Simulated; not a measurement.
Species: Os2+. Configuration: [Kr] 4d10 4f14 5s1 5p6 5d6 5f1 (not the ground configuration).

Method: Dirac Kohn-Sham, PBE, spin-unpolarised, spherical densities, finite nucleus; open shells fill j = l - 1/2 first; Fermi nuclear charge, rms radius 5.4126 fm; computed with a radial shooting solver on a logarithmic mesh with Libxc functionals.

Energy parts (Ry):
total: -34547.4762
kinetic: 39192.6907
electron-nucleus: -86393.6942
Hartree: 13333.1015
exchange-correlation: -679.5742

Orbitals (lengths in bohr, moments of r in powers of bohr):
orbital  occ.  eigenvalue (Ry)   <1/r>  small-component weight
1s1/2       2        -5421.681   90.41                8.26e-02
2s1/2       2        -945.3805   22.09                1.88e-02
2p1/2       2        -905.4273   22.06                1.89e-02
2p3/2       4        -792.8850   18.31                1.69e-02
3s1/2       2        -221.6289   8.111                6.22e-03
3p1/2       2        -203.7074   8.027                6.17e-03
3p3/2       4        -179.1650   7.056                5.61e-03
3d3/2       4        -149.0701   6.951                5.50e-03
3d5/2       6        -143.7535   6.725                5.34e-03
4s1/2       2        -48.46020   3.417                2.07e-03
4p1/2       2        -40.92972   3.308                1.98e-03
4p3/2       4        -35.16544   2.971                1.77e-03
4d3/2       4        -22.78999   2.761                1.57e-03
4d5/2       6        -21.72158   2.681                1.51e-03
4f5/2       6         -6.05094   2.264                1.13e-03
4f7/2       8         -5.84356   2.232                1.10e-03
5s1/2       1         -8.72923   1.360                4.96e-04
5p1/2       2         -6.37838   1.237                4.20e-04
5p3/2       4         -5.44672   1.119                3.61e-04
5d3/2       4         -2.29913  0.8330                2.07e-04
5d5/2       2         -2.20062  0.8075                1.96e-04
5f5/2       1         -0.46838  0.2278                1.38e-05
5f7/2       0         -0.46776  0.2269                1.38e-05

The highest occupied level is 5f5/2 at -6.373 eV. Summed over all electrons, <r^2> = 69.29 bohr^2, which gives a Langevin (diamagnetic) susceptibility term of -54.9 x 10^-6 cm^3/mol.

Timing: the calculation behind this took 0.17 s on one thread (processor not recorded).
